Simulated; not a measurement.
Task: These are the eigenvalues of the occupied orbitals of an atom or ion with whole-number occupations (hartree). Calculated with a radial shooting solver on a logarithmic mesh with Libxc functionals: scalar-relativistic Kohn-Sham, SCAN, spin-polarised, spherical densities, finite nucleus; meta-GGA in the generalised Kohn-Sham scheme; Fermi nuclear charge, rms radius of each element as measured or else 0.836 A^(1/3) + 0.57 fm.

1s up: -3440.571
1s down: -3440.571
2s up: -631.2740
2s down: -631.2688
2p up: -540.1294
2p down: -540.1242
3s up: -161.9840
3s down: -161.9818
3p up: -135.8975
3p down: -135.8946
3d up: -110.0343
3d down: -110.0291
4s up: -46.16881
4s down: -46.15978
4p up: -37.56521
4p down: -37.55627
4d up: -27.81456
4d down: -27.80322
4f up: -17.14369
4f down: -17.12998
5s up: -16.58361
5s down: -16.52921
5p up: -13.90842
5p down: -13.84691
5d up: -10.68691

Which element is it, and in what charge state? The configuration may be excited. Open shells, if any, are filled with parallel spins first.

Result: Z = 84, polonium, charge +15: Po15+ in [Xe] 4f14 5d1. The list shows which subshells hold electrons but not how many an open one holds; the 1s level, -3440.6 hartree, gives Z - s = 83.0 by -(Z - s)^2/2, which with screening and relativity narrows Z to a few neighbours, and the depths of the outer levels then fix element, charge and occupations together.

Time and hardware: the run behind this took 0.26 s (wall time) on one thread (processor not recorded).
